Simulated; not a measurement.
Consider the formal exchange of groups at the Si–S bond: `F[SiH](Cl)[S][GeH3]` + `CCF` → `C[C@H](F)[Si@H](F)Cl` + `[SH][GeH3]`.

Gas-phase electronic energies from the program, PBE0-D4/def2-TZVP geometries. CBS: MP2 limit from def2 TZ/QZ plus the TZ coupled-cluster correction, frozen cores. DFT in def2-TZVPP. B3LYP here is the variant with VWN-RPA as its local correlation; programs differ in this. For Ge outer-core shells are correlated without core-valence functions, which leaves a few kJ/mol of doubt a bond. Scalar relativity is left out up to krypton. One conformer a species, not always the lowest.

(1) Is it downhill or uphill in electronic energy at CCSD(T)/CBS, and by how much? (Estimate.)

(2) What do these levels give: PBE0-D4, B3LYP-D4, ωB97M-V, B2PLYP, PBE0, HF/def2-TZVPP, CCSD/def2-TZVPP, CCSD(T)/def2-TZVPP, HF/def2-QZVPP, SCS-MP2/def2-QZVPP, HF/CBS(def2), MP2/CBS(def2)? (An estimate is asked.)

Largest T1 diagnostic among the species: 0.011.

Answers

(1) The program gave: Uphill: ΔE = +92.5 kJ/mol.

(2) The calculation gave: PBE0-D4 92.5, B3LYP-D4 88.1, ωB97M-V 87.9, B2PLYP 87.9, PBE0 89.8, HF/def2-TZVPP 87.5, CCSD/def2-TZVPP 86.8, CCSD(T)/def2-TZVPP 88.3, HF/def2-QZVPP 87.7, SCS-MP2/def2-QZVPP 94.4, HF/CBS(def2) 87.8, MP2/CBS(def2) 100.8 kJ/mol.

From PBE to PBE0 (25 % exact exchange), in def2-TZVPP and without D4, ΔE moves by +3.5 kJ/mol. The D4 term adds +5.2 kJ/mol with B3LYP and +2.6 kJ/mol with PBE0; it sums over pairs of atoms, weighted by their polarisabilities, and B3LYP, whose exchange is more repulsive, gets the larger term.

Wall-clock times of runs on species here (6 to 11 atoms): PBE0-D4/def2-TZVPP single point (4 runs), 1.6 to 4.8 s each; B97M-V/def2-TZVPP single point (3 runs), 4 to 12 s each; PBE0-D4/def2-TZVP relaxation (4 runs), 8.5 to 82 s each; CCSD(T)/def2-TZVPP single point (4 runs), 9.5 s to 4.9 min each. They ran on 2 to 4 threads of Arm Neoverse V1 or Arm Neoverse V2 (where recorded). Some hosts were shared, so the times are rough. The program was a development build.
